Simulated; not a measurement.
`C[Si](C)(F)Cl` + HBr → `C[Si](F)(Cl)Br` + CH₄ at 700 K and 1 bar (ligand exchange at the Si–C bond).

Program: an electronic-structure code. Geometries: PBE0-D4/def2-TZVP. ΔE: electronic, gas phase. CBS: MP2 limit from def2 TZ/QZ plus the TZ coupled-cluster correction, frozen cores. This one scheme is used for every species. For Br outer-core shells are correlated without core-valence functions, which leaves a few kJ/mol of doubt a bond. Scalar relativity is left out up to krypton.

```json
{"species": "`C[Si](C)(F)Cl`", "CCSD(T)/CBS energy (Eh)": "-928.52649", "H − E (kJ/mol)": "288.6", "S (J/(mol·K))": "477.8"}
{"species": "HBr", "CCSD(T)/CBS energy (Eh)": "-2573.91920", "H − E (kJ/mol)": "36.5", "S (J/(mol·K))": "223.7"}
{"species": "`C[Si](F)(Cl)Br`", "CCSD(T)/CBS energy (Eh)": "-3462.01883", "H − E (kJ/mol)": "184.1", "S (J/(mol·K))": "462.5"}
{"species": "CH₄", "CCSD(T)/CBS energy (Eh)": "-40.46206", "H − E (kJ/mol)": "145.9", "S (J/(mol·K))": "224.0"}
```

H − E and S are ideal-gas, rigid-rotor, harmonic terms from PBE0-D4/def2-TZVP, for one conformer and one mirror image of each species. 1 Eh = 2625.50 kJ/mol, R = 8.31446 J/(mol·K).

Task: By hand: ΔE, ΔH, ΔS and ΔG.

Result: ΔE = (-3462.01883) + (-40.46206) − (-928.52649) − (-2573.91920) = -0.03520 Eh = -92.4 kJ/mol. Δ(H − E) = 184.1 + 145.9 − 288.6 − 36.5 = 4.9, so ΔH = -87.5 kJ/mol. ΔS = 462.5 + 224.0 − 477.8 − 223.7 = -15.0 J/(mol·K). ΔG = -87.5 − 700 × (-15.0)/1000 = -77.0 kJ/mol.

Task: By hand: the equilibrium constant, and the temperature at which ΔG would vanish if ΔH and ΔS stayed fixed.

Result: log₁₀ K = −ΔG/(RT ln 10) = 5.7. ΔG = 0 at ΔH/ΔS = 5833 K, far beyond where these terms or the molecules hold.

ΔH outweighs TΔS. A doubt of 5 kJ/mol in ΔE shifts log₁₀ K by 0.4 here. Other conformers and mirror images would add mixing entropy, several J/(mol·K) or more a flexible species. These are equilibria of isolated gas molecules and say nothing of rates. Largest T1 diagnostic: 0.010 (customary marks: 0.02 for closed shells, 0.045 for open ones).

Wall times of runs on species here (2 to 11 atoms): PBE0-D4/def2-TZVP relaxation (4 runs), 0.85 to 30 s each; PBE0-D4/def2-TZVP vibrational analysis (4 runs), 1.7 s to 2.5 min each. They ran on 2 to 4 threads of AMD EPYC 7R13 or Arm Neoverse V2 (where recorded). Some hosts were shared, and the program was a development build.
